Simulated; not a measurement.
Effect of the nuclear size on the radon ion Rn3+, [Hg] 6p3. Method: Dirac Kohn-Sham, BLYP, spin-unpolarised, spherical densities, finite nucleus; open shells are shared between the two j in proportion to 2j + 1; Fermi nuclear charge, rms radius 5.6915 fm; computed with a radial shooting solver on a logarithmic mesh with Libxc functionals. The rms radius is varied about that value; shifts are against it.

[
 {"rms radius (fm)": "4.6784", "total energy shift (eV)": "-66.5", "density at nucleus (e/bohr^3)": "4.136e+06", "1s1/2 shift (meV)": "-26200", "2s1/2 shift (meV)": "-4140", "5p1/2 shift (meV)": "0.119", "6s1/2 shift (meV)": "-9.25", "6p1/2 shift (meV)": "0.547", "6p3/2 shift (meV)": "1.14", "7s1/2 (empty) shift (meV)": "-2.13"},
 {"rms radius (fm)": "5.4638", "total energy shift (eV)": "-15.5", "density at nucleus (e/bohr^3)": "3.837e+06", "1s1/2 shift (meV)": "-6120", "2s1/2 shift (meV)": "-968", "5p1/2 shift (meV)": "0.025", "6s1/2 shift (meV)": "-2.16", "6p1/2 shift (meV)": "0.127", "6p3/2 shift (meV)": "0.266", "7s1/2 (empty) shift (meV)": "-0.497"},
 {"rms radius (fm)": "5.6915", "total energy shift (eV)": "0", "density at nucleus (e/bohr^3)": "3.761e+06", "1s1/2 shift (meV)": "0.000", "2s1/2 shift (meV)": "0.000", "5p1/2 shift (meV)": "0.000", "6s1/2 shift (meV)": "0.000", "6p1/2 shift (meV)": "0.000", "6p3/2 shift (meV)": "0.000", "7s1/2 (empty) shift (meV)": "0.000"},
 {"rms radius (fm)": "5.8679", "total energy shift (eV)": "12.3", "density at nucleus (e/bohr^3)": "3.706e+06", "1s1/2 shift (meV)": "4830", "2s1/2 shift (meV)": "763", "5p1/2 shift (meV)": "-0.019", "6s1/2 shift (meV)": "1.70", "6p1/2 shift (meV)": "-0.100", "6p3/2 shift (meV)": "-0.210", "7s1/2 (empty) shift (meV)": "0.392"},
 {"rms radius (fm)": "6.4143", "total energy shift (eV)": "51.4", "density at nucleus (e/bohr^3)": "3.549e+06", "1s1/2 shift (meV)": "20300", "2s1/2 shift (meV)": "3200", "5p1/2 shift (meV)": "-0.075", "6s1/2 shift (meV)": "7.15", "6p1/2 shift (meV)": "-0.421", "6p3/2 shift (meV)": "-0.880", "7s1/2 (empty) shift (meV)": "1.64"}
]

Slopes of the eigenvalues against <r^2> in GHz/fm^2, as finite differences over the two radii next to the reference (eigenvalue slopes, not the field-shift constants of lines): 1s1/2 578000, 2s1/2 91400, 5p1/2 -2.36, 6s1/2 204, 6p1/2 -12.0, 6p3/2 -25.1, 7s1/2 (empty) 46.9.

Timing: 5 timed runs behind this took 0.24 to 0.25 s of wall time each (median 0.24 s), on one thread (processor not recorded).
